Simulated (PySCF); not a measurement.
PySCF input (BP86/def2-TZVPD):

```python
from pyscf import gto, scf, dft

mol = gto.M(
    atom='''
    K    -0.00000000   -0.00000000   -2.65869666
    I     0.00000000    0.00000000    0.95311767
    ''',
    basis='def2-tzvpd',
    ecp='def2-tzvp',
    charge=1,
    spin=1,
    symmetry='C2v',
    verbose=4,
)

mf = dft.UKS(mol, xc='bp86').density_fit(auxbasis='def2-universal-jkfit')
mf.grids.level = 3
mf.conv_tol = 1e-9
mf.max_cycle = 100
mf.max_memory = 1500
mf.kernel()
if not mf.converged:
    mf = mf.newton()
    mf.kernel(mf.make_rdm1())
mf.analyze()
```

Output:

```
ECP def2-tzvp not found for  K
PySCF version 2.14.0

[INPUT] verbose = 4
[INPUT] num. atoms = 2
[INPUT] num. electrons = 43
[INPUT] charge = 1
[INPUT] spin (= nelec alpha-beta = 2S) = 1
[INPUT] symmetry C2v subgroup None
[INPUT] Mole.unit = angstrom
[INPUT] Symbol           X                Y                Z      unit          X                Y                Z       unit  Magmom
[INPUT]  1 K      0.000000000000   0.000000000000  -2.658696660000 AA    0.000000000000   0.000000000000  -5.024208535696 Bohr   0.0
[INPUT]  2 I      0.000000000000   0.000000000000   0.953117670000 AA    0.000000000000   0.000000000000   1.801131360784 Bohr   0.0

nuclear repulsion = 69.59360371855
point group symmetry = Coov, use subgroup C2v
symmetry origin: [ 0.00000000e+00  0.00000000e+00 -7.87385959e-10]
symmetry axis x: [1. 0. 0.]
symmetry axis y: [0. 1. 0.]
symmetry axis z: [0. 0. 1.]
num. orbitals of irrep A1 = 42
num. orbitals of irrep A2 = 9
num. orbitals of irrep B1 = 22
num. orbitals of irrep B2 = 22
number of shells = 33
number of NR pGTOs = 172
number of NR cGTOs = 95
basis = def2-tzvpd
ecp = def2-tzvp

******** <class 'pyscf.df.df_jk.DFSymAdaptedUKS'> ********
method = DFSymAdaptedUKS
initial guess = minao
damping factor = 0
level_shift factor = 0
DIIS = <class 'pyscf.scf.diis.CDIIS'>
diis_start_cycle = 1
diis_space = 8
diis_damp = 0
SCF conv_tol = 1e-09
SCF conv_tol_grad = None
SCF max_cycles = 100
direct_scf = False
number electrons alpha = 22  beta = 21
XC library pyscf.dft.libxc version 7.1.2
    S. Lehtola, C. Steigemann, M. J. T. Oliveira, and M. A. L. Marques,  SoftwareX 7, 1–5 (2018)
XC functionals = bp86
    A. D. Becke,  Phys. Rev. A 38, 3098 (1988)
    J. P. Perdew,  Phys. Rev. B 33, 8822 (1986)
    J. P. Perdew,  Phys. Rev. B 34, 7406–7406 (1986)
radial grids:
    Treutler-Ahlrichs [JCP 102, 346 (1995); DOI:10.1063/1.469408] (M4) radial grids

becke partition: Becke, JCP 88, 2547 (1988); DOI:10.1063/1.454033
pruning grids: <function nwchem_prune>
grids dens level: 3
symmetrized grids: C2v
atomic radii adjust function: <function treutler_atomic_radii_adjust>
small_rho_cutoff = 0
Freeze 0 electrons in irreps []
[...]
beta  HOMO (B1) = -0.396645435804425  LUMO (B2) = -0.392845405559815
  HOMO = -0.396645435804  LUMO = -0.39284540556  gap/eV = 0.10340
Extra cycle  E= -897.620105431847  delta_E= -1.07e-10  |g|= 7.03e-06  |ddm|= 2.05e-05
converged SCF energy = -897.620105431847  <S^2> = 0.75212759  2S+1 = 2.0021265
**** SCF Summaries ****
Total Energy =                        -897.620105431847264
Nuclear Repulsion Energy =              69.593603718549957
One-electron Energy =                -1473.212712003738943
Two-electron Energy =                  505.999002853341722
Two-electron Coulomb Energy =          561.689910979077808
DFT Exchange-Correlation Energy =      -55.690908125736073
HOMO-LUMO gap [eV] =                     0.103404089873769
Wave-function symmetry = B2
alpha occupancy for each irrep:     A1   A2   B1   B2
                                    11    1    5    5
beta  occupancy for each irrep:     A1   A2   B1   B2
                                    11    1    5    4
**** MO energy ****
alpha MO #1 (A1 #1), energy= -129.092255882366 occ= 1
alpha MO #2 (A1 #2), energy= -13.097961435745 occ= 1
alpha MO #3 (B2 #1), energy= -10.5054011086915 occ= 1
alpha MO #4 (B1 #1), energy= -10.5053671440765 occ= 1
alpha MO #5 (A1 #3), energy= -10.5051993306037 occ= 1
alpha MO #6 (A1 #4), energy= -6.79227277473846 occ= 1
alpha MO #7 (B2 #2), energy= -4.86430957876535 occ= 1
alpha MO #8 (A1 #5), energy= -4.84613737746042 occ= 1
alpha MO #9 (B1 #2), energy= -4.84470033084768 occ= 1
alpha MO #10 (A1 #6), energy= -2.00032598042053 occ= 1
alpha MO #11 (B2 #3), energy= -1.99566351618958 occ= 1
alpha MO #12 (A2 #1), energy= -1.99439151901107 occ= 1
alpha MO #13 (B1 #3), energy= -1.97927617850137 occ= 1
alpha MO #14 (A1 #7), energy= -1.97926237228312 occ= 1
alpha MO #15 (A1 #8), energy= -1.49195093158727 occ= 1
alpha MO #16 (B2 #4), energy= -0.896333917871836 occ= 1
alpha MO #17 (B1 #4), energy= -0.896046891471087 occ= 1
alpha MO #18 (A1 #9), energy= -0.895071414713612 occ= 1
alpha MO #19 (A1 #10), energy= -0.807751966238817 occ= 1
alpha MO #20 (B2 #5), energy= -0.446734050096044 occ= 1
alpha MO #21 (A1 #11), energy= -0.418862453760468 occ= 1
alpha MO #22 (B1 #5), energy= -0.40725232142441 occ= 1
alpha MO #23 (A1 #12), energy= -0.203073442957337 occ= 0
alpha MO #24 (B2 #6), energy= -0.136354494042234 occ= 0
alpha MO #25 (A1 #13), energy= -0.133859993085696 occ= 0
alpha MO #26 (B1 #6), energy= -0.13254385796011 occ= 0
alpha MO #27 (B2 #7), energy= -0.104762147118695 occ= 0
alpha MO #28 (B1 #7), energy= -0.101585726168411 occ= 0
alpha MO #29 (A1 #14), energy= -0.0949276147954849 occ= 0
alpha MO #30 (A2 #2), energy= -0.0942398428831552 occ= 0
alpha MO #31 (A1 #15), energy= -0.0937328580379149 occ= 0
alpha MO #32 (A1 #16), energy= -0.0879642568526951 occ= 0
alpha MO #33 (B2 #8), energy= -0.0718932804644581 occ= 0
alpha MO #34 (B1 #8), energy= -0.0670268556613891 occ= 0
alpha MO #35 (A1 #17), energy= -0.0559674976896485 occ= 0
alpha MO #36 (A2 #3), energy= -0.0546659006463068 occ= 0
alpha MO #37 (A1 #18), energy= -0.0508001070993705 occ= 0
alpha MO #38 (A1 #19), energy= -0.0476811705770398 occ= 0
alpha MO #39 (B2 #9), energy= -0.0407447222502384 occ= 0
alpha MO #40 (B1 #9), energy= -0.0398691293317306 occ= 0
alpha MO #41 (A1 #20), energy= -0.0295371895019345 occ= 0
alpha MO #42 (B2 #10), energy= -0.00303400649307051 occ= 0
alpha MO #43 (B1 #10), energy= 0.00574619939752274 occ= 0
alpha MO #44 (A1 #21), energy= 0.037860809371114 occ= 0
alpha MO #45 (A2 #4), energy= 0.0681618150480054 occ= 0
alpha MO #46 (A1 #22), energy= 0.0681815029137397 occ= 0
alpha MO #47 (B2 #11), energy= 0.0872258103092101 occ= 0
alpha MO #48 (B1 #11), energy= 0.0891789402724203 occ= 0
alpha MO #49 (A1 #23), energy= 0.0924994081265436 occ= 0
alpha MO #50 (B2 #12), energy= 0.100922881794197 occ= 0
alpha MO #51 (B1 #12), energy= 0.112708197324588 occ= 0
alpha MO #52 (A1 #24), energy= 0.177562970700619 occ= 0
alpha MO #53 (A2 #5), energy= 0.179131460377487 occ= 0
alpha MO #54 (B2 #13), energy= 0.203109172964263 occ= 0
alpha MO #55 (A1 #25), energy= 0.210116054858455 occ= 0
alpha MO #56 (B1 #13), energy= 0.218076767504501 occ= 0
alpha MO #57 (A1 #26), energy= 0.223113251733031 occ= 0
alpha MO #58 (A1 #27), energy= 0.422424666838417 occ= 0
alpha MO #59 (B2 #14), energy= 0.428989155255739 occ= 0
alpha MO #60 (B1 #14), energy= 0.429756963264628 occ= 0
alpha MO #61 (A1 #28), energy= 0.452162759248256 occ= 0
alpha MO #62 (B2 #15), energy= 0.602738081947834 occ= 0
alpha MO #63 (B1 #15), energy= 0.607482251565887 occ= 0
alpha MO #64 (A1 #29), energy= 0.610454729110405 occ= 0
alpha MO #65 (A2 #6), energy= 0.618732847087035 occ= 0
alpha MO #66 (B2 #16), energy= 0.620918669753896 occ= 0
alpha MO #67 (B1 #16), energy= 0.644639319008935 occ= 0
alpha MO #68 (A1 #30), energy= 0.653231825957391 occ= 0
alpha MO #69 (A1 #31), energy= 0.736935775278781 occ= 0
alpha MO #70 (A1 #32), energy= 0.870963952289784 occ= 0
alpha MO #71 (A2 #7), energy= 0.870966680672257 occ= 0
alpha MO #72 (B2 #17), energy= 0.87910831885735 occ= 0
alpha MO #73 (B1 #17), energy= 0.88012586880601 occ= 0
alpha MO #74 (A1 #33), energy= 0.907524419892493 occ= 0
alpha MO #75 (B2 #18), energy= 0.966095202506239 occ= 0
alpha MO #76 (B1 #18), energy= 0.994890686533928 occ= 0
alpha MO #77 (A1 #34), energy= 1.11372112518727 occ= 0
alpha MO #78 (A1 #35), energy= 1.23530322385613 occ= 0
alpha MO #79 (A2 #8), energy= 1.23687141501434 occ= 0
alpha MO #80 (B2 #19), energy= 1.25572463048497 occ= 0
alpha MO #81 (B1 #19), energy= 1.27997570218691 occ= 0
alpha MO #82 (A1 #36), energy= 1.31132812493048 occ= 0
alpha MO #83 (B2 #20), energy= 2.74177064854971 occ= 0
alpha MO #84 (B1 #20), energy= 2.74464612589233 occ= 0
alpha MO #85 (A1 #37), energy= 2.74655936297497 occ= 0
alpha MO #86 (A2 #9), energy= 2.75197433786896 occ= 0
alpha MO #87 (B2 #21), energy= 2.75364550203464 occ= 0
alpha MO #88 (B1 #21), energy= 2.76852090637808 occ= 0
alpha MO #89 (A1 #38), energy= 2.77550976691212 occ= 0
alpha MO #90 (A1 #39), energy= 3.94403151737987 occ= 0
alpha MO #91 (B2 #22), energy= 34.2097078793802 occ= 0
alpha MO #92 (B1 #22), energy= 34.2202040831718 occ= 0
alpha MO #93 (A1 #40), energy= 34.3004235838225 occ= 0
alpha MO #94 (A1 #41), energy= 42.3740197678499 occ= 0
alpha MO #95 (A1 #42), energy= 118.430195640875 occ= 0
beta  MO #1 (A1 #1), energy= -129.092257755134 occ= 1
beta  MO #2 (A1 #2), energy= -13.097963578536 occ= 1
beta  MO #3 (B2 #1), energy= -10.5054000691915 occ= 1
beta  MO #4 (B1 #1), energy= -10.5053692825193 occ= 1
beta  MO #5 (A1 #3), energy= -10.5052040991859 occ= 1
beta  MO #6 (A1 #4), energy= -6.78959811857679 occ= 1
beta  MO #7 (B2 #2), energy= -4.85833620125268 occ= 1
```
